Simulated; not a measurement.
Values are calculated unless marked as measured or tabulated.
Question: Md XC, 12 electrons, occupied as [Ne] 3s2 (the NIST ground configuration). Level of theory: non-relativistic Kohn-Sham, LB94 model potential, spin-polarised, spherical densities, point nucleus; relativity is left out, which matters for an element this heavy (a radial shooting solver on a logarithmic mesh with Libxc functionals). Some entries of the table are withheld. Estimate them.

orbital,occ.,eigenvalue (eV),<r> (bohr),<r^2> (bohr^2)
1s,2,(1),0.01494,0.0002982
2s,2,-30293.69,0.06154,0.004423
2p,6,-29783.83,(2),0.003229
3s,2,-12963.55,(3),0.02294
3p,0,-12783.17,0.1331,0.02040
4s,0,-7184.414,0.2560,(4)

Answer: 
(1) 1s eigenvalue (eV): -131357.8
(2) 2p <r> (bohr): 0.05178
(3) 3s <r> (bohr): 0.1421
(4) 4s <r^2> (bohr^2): 0.07371

Time and hardware: the run behind this took 0.09 s of wall time on one thread (processor not recorded).
